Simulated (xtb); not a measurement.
xtb input (GFN1-xTB):

```bash
xtb mol.xyz --gfn 1 --sp --chrg 0 --uhf 1
```
mol.xyz:
```
19

C      2.55092980     0.05999995    -0.38148346
C      1.13582222     0.45689305    -0.78758578
C      0.02592254    -0.19855405     0.07141675
C      0.13510911     0.19360314     1.50349011
C     -1.35786510     0.14256627    -0.50509109
C     -2.50329334    -0.61640794     0.15748917
H      2.77519043     0.37633379     0.63852734
H      3.29141287     0.51402166    -1.04251820
H      2.68274392    -1.02401482    -0.42980507
H      1.02399855     1.54421612    -0.73133825
H      0.96325388     0.17958024    -1.83228496
H      0.16729708    -1.28446569    -0.00426872
H      0.70911065    -0.38378882     2.21396004
H     -0.26874901     1.14236176     1.83646442
H     -1.35220231    -0.06811366    -1.57854039
H     -1.52120972     1.22120892    -0.40495286
H     -2.37259314    -1.69559150     0.04494076
H     -2.55376718    -0.40122154     1.22639780
H     -3.46423730    -0.34912879    -0.28599590
```

Output:

```
-----------------------------------------------------------
     |                   =====================                   |
     |                           x T B                           |
     |                   =====================                   |
     |                         S. Grimme                         |
     |          Mulliken Center for Theoretical Chemistry        |
     |                    University of Bonn                     |
      -----------------------------------------------------------

   xtb is free software: you can redistribute it and/or modify it under
   the terms of the GNU Lesser General Public License as published by
   the Free Software Foundation, either version 3 of the License, or
   (at your option) any later version.

   xtb is distributed in the hope that it will be useful,
   but WITHOUT ANY WARRANTY; without even the implied warranty of
   MERCHANTABILITY or FITNESS FOR A PARTICULAR PURPOSE.  See the
   GNU Lesser General Public License for more details.

   Cite this work as:
   * C. Bannwarth, E. Caldeweyher, S. Ehlert, A. Hansen, P. Pracht,
     J. Seibert, S. Spicher, S. Grimme, WIREs Comput. Mol. Sci., 2020, 11,
     e01493. DOI: 10.1002/wcms.1493

   for GFN2-xTB:
   * C. Bannwarth, S. Ehlert and S. Grimme., J. Chem. Theory Comput., 2019,
     15, 1652-1671. DOI: 10.1021/acs.jctc.8b01176
   for GFN1-xTB:
   * S. Grimme, C. Bannwarth, P. Shushkov, J. Chem. Theory Comput., 2017,
     13, 1989-2009. DOI: 10.1021/acs.jctc.7b00118
   for GFN0-xTB:
   * P. Pracht, E. Caldeweyher, S. Ehlert, S. Grimme, ChemRxiv, 2019, preprint.
     DOI: 10.26434/chemrxiv.8326202.v1
   for GFN-FF:
   * S. Spicher and S. Grimme, Angew. Chem. Int. Ed., 2020, 59, 15665-15673.
     DOI: 10.1002/anie.202004239

   for ALPB and GBSA implicit solvation:
   * S. Ehlert, M. Stahn, S. Spicher, S. Grimme, J. Chem. Theory Comput.,
     2021, 17, 4250-4261. DOI: 10.1021/acs.jctc.1c00471

   for ddCOSMO and CPCM-X implicit solvation:
   * M. Stahn, S. Ehlert, S. Grimme, J. Phys. Chem. A,
     2023, XX, XXXX-XXXX. DOI: 10.1021/acs.jpca.3c04382

   for DFT-D4:
   * E. Caldeweyher, C. Bannwarth and S. Grimme, J. Chem. Phys., 2017,
     147, 034112. DOI: 10.1063/1.4993215
   * E. Caldeweyher, S. Ehlert, A. Hansen, H. Neugebauer, S. Spicher,
     C. Bannwarth and S. Grimme, J. Chem. Phys., 2019, 150, 154122.
     DOI: 10.1063/1.5090222
   * E. Caldeweyher, J.-M. Mewes, S. Ehlert and S. Grimme, Phys. Chem. Chem. Phys.
     2020, 22, 8499-8512. DOI: 10.1039/D0CP00502A

   for sTDA-xTB:
   * S. Grimme and C. Bannwarth, J. Chem. Phys., 2016, 145, 054103.
     DOI: 10.1063/1.4959605

   in the mass-spec context:
   * V. Asgeirsson, C. Bauer and S. Grimme, Chem. Sci., 2017, 8, 4879.
[...]

           -------------------------------------------------
          |                Property Printout                |
           -------------------------------------------------

    * Orbital Energies and Occupations

         #    Occupation            Energy/Eh            Energy/eV
      -------------------------------------------------------------
         1        2.0000           -0.6605507             -17.9745
       ...           ...                  ...                  ...
         7        2.0000           -0.5596391             -15.2286
         8        2.0000           -0.5480379             -14.9129
         9        2.0000           -0.5410750             -14.7234
        10        2.0000           -0.5298951             -14.4192
        11        2.0000           -0.5180133             -14.0959
        12        2.0000           -0.5126440             -13.9498
        13        2.0000           -0.4977350             -13.5441
        14        2.0000           -0.4903258             -13.3424
        15        2.0000           -0.4780706             -13.0090
        16        2.0000           -0.4729024             -12.8683
        17        2.0000           -0.4679849             -12.7345
        18        2.0000           -0.4620034             -12.5718
        19        1.0000           -0.3448968              -9.3851 (HOMO)
        20                         -0.1329597              -3.6180 (LUMO)
        21                         -0.1237040              -3.3662
        22                         -0.1116266              -3.0375
        23                         -0.1093087              -2.9744
        24                         -0.0934703              -2.5435
        25                         -0.0857076              -2.3322
        26                         -0.0690560              -1.8791
        27                         -0.0645638              -1.7569
        28                         -0.0573038              -1.5593
        29                         -0.0495874              -1.3493
        30                         -0.0452786              -1.2321
       ...                                ...                  ...
        50                          0.4766744              12.9710
      -------------------------------------------------------------
                  HL-Gap            0.2119371 Eh            5.7671 eV
             Fermi-level           -0.3211892 Eh           -8.7400 eV

  Mulliken/CM5 charges         n(s)   n(p)   n(d)
     1C    -0.08305 -0.23366   1.006  3.077  0.000
     2C    -0.03571 -0.14599   1.035  3.001  0.000
     3C     0.00444 -0.06433   1.052  2.944  0.000
     4C    -0.10989 -0.21486   1.074  3.036  0.000
     5C    -0.04222 -0.15261   1.032  3.010  0.000
     6C    -0.08224 -0.23279   1.006  3.076  0.000
     7H     0.02851  0.08074   0.971  0.000  0.000
     8H     0.02980  0.08084   0.970  0.000  0.000
     9H     0.02760  0.07914   0.972  0.000  0.000
    10H     0.02398  0.07952   0.976  0.000  0.000
    11H     0.02469  0.07991   0.975  0.000  0.000
    12H     0.02290  0.08216   0.977  0.000  0.000
    13H     0.03193  0.08424   0.968  0.000  0.000
    14H     0.02986  0.08260   0.970  0.000  0.000
    15H     0.02273  0.07807   0.977  0.000  0.000
    16H     0.02379  0.07932   0.976  0.000  0.000
    17H     0.02675  0.07830   0.973  0.000  0.000
    18H     0.02752  0.07980   0.972  0.000  0.000
    19H     0.02859  0.07961   0.971  0.000  0.000

Wiberg/Mayer (AO) data.
largest (>0.10) Wiberg bond orders for each atom

 ---------------------------------------------------------------------------
     #   Z sym  total        # sym  WBO       # sym  WBO       # sym  WBO
 ---------------------------------------------------------------------------
     1   6 C    3.996 --     2 C    1.019     9 H    0.987     7 H    0.986
                             8 H    0.986
     2   6 C    3.992 --     1 C    1.019    10 H    0.980    11 H    0.977
                             3 C    0.940
     3   6 C    3.994 --     4 C    1.085     5 C    0.980    12 H    0.966
                             2 C    0.940
     4   6 C    3.201 --     3 C    1.085    14 H    0.987    13 H    0.987
     5   6 C    3.996 --     6 C    1.017     3 C    0.980    16 H    0.979
                            15 H    0.978
     6   6 C    3.996 --     5 C    1.017    17 H    0.987    19 H    0.987
                            18 H    0.986
     7   1 H    1.010 --     1 C    0.986
     8   1 H    1.005 --     1 C    0.986
     9   1 H    1.004 --     1 C    0.987
    10   1 H    1.009 --     2 C    0.980
    11   1 H    1.008 --     2 C    0.977
    12   1 H    1.008 --     3 C    0.966
    13   1 H    1.005 --     4 C    0.987
    14   1 H    1.002 --     4 C    0.987
    15   1 H    1.007 --     5 C    0.978
    16   1 H    1.006 --     5 C    0.979
    17   1 H    1.004 --     6 C    0.987
    18   1 H    1.011 --     6 C    0.986
    19   1 H    1.005 --     6 C    0.987
 ---------------------------------------------------------------------------

Topologies differ in total number of bonds
Writing topology from bond orders to xtbtopo.mol

 dipole moment from electron density (au)
     X       Y       Z
   0.0485  -0.0052  -0.1955  total (Debye):    0.512

           -------------------------------------------------
          | TOTAL ENERGY              -19.632380275327 Eh   |
          | GRADIENT NORM               0.021892974184 Eh/α |
          | HOMO-LUMO GAP               5.767101786596 eV   |
           -------------------------------------------------

------------------------------------------------------------------------
Note: The following floating-point exceptions are signalling: IEEE_DENORMAL
normal termination of xtb
------------------------------------------------------------------------
 total:
 SCF:
```
